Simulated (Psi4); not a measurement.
NTi (SMILES [N]#[Ti]), doublet, geometry from GFN2-xTB (such geometries of metal compounds can be far from the true shape).

The Psi4 input:
```
memory 2 GB

molecule mol {
0 2
  Ti   -0.000000   -0.000000   -0.413706
  N     0.000000    0.000000    1.300220
}

set basis 6-31g*
set reference uks

energy('tpss')
print_variables()
```

Q: What <S^2> does Psi4 1.11 with TPSS/6-31G* give?

A: 0.764

Q: Give the number of basis functions at the level TPSS/6-31G*.

A: 54

Q: What nuclear repulsion energy does TPSS/6-31G* give?

A: 47.5477 Eh

Q: Predict the total energy from TPSS/6-31G*.

A: -904.0865 Eh

These values belong to the state on which the SCF converged, which isn't shown to be the lowest.
